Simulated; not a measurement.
He+, 1 electrons, occupied as 2s1 (not the ground configuration).

Method: scalar-relativistic Kohn-Sham, r2SCAN, spin-unpolarised, spherical densities, finite nucleus; meta-GGA in the generalised Kohn-Sham scheme; Gaussian nuclear charge, rms radius 1.6755 fm; without spin polarisation the odd electron is poorly described; computed with a radial shooting solver on a logarithmic mesh with Libxc functionals.

Energy parts (eV):
| part | energy |
|---|---|
| total | -13.279 |
| kinetic | 13.048 |
| electron-nucleus | -26.657 |
| Hartree | 4.061 |
| exchange-correlation | -3.732 |

Orbitals (lengths in bohr, moments of r in powers of bohr):
\begin{tabular}{lrrrrrr}
orbital & occ. & eigenvalue (eV) & <r> & <r^2> & <r^4> & <1/r> \\ \hline
1s & 0 & -42.9291 & 0.6784 & 0.6537 & 1.382 & 2.271 \\
2s & 1 & -10.4446 & 3.022 & 10.62 & 183.4 & 0.4898 \\
2p & 0 & -8.1061 & 3.137 & 11.38 & 217.6 & 0.3778 \\
\end{tabular}

The highest occupied level is 2s at -10.445 eV. The configuration is held as typed, so some empty levels lie below it. The electron density at the nucleus is 0.3061 e/bohr^3 (large components only). The density falls to 0.001 e/bohr^3 at r = 3.98 bohr. Summed over all electrons, <r^2> = 10.62 bohr^2, which gives a Langevin (diamagnetic) susceptibility term of -8.41 x 10^-6 cm^3/mol.

Timing: the calculation behind this took 0.06 s of wall time on one thread (processor not recorded).
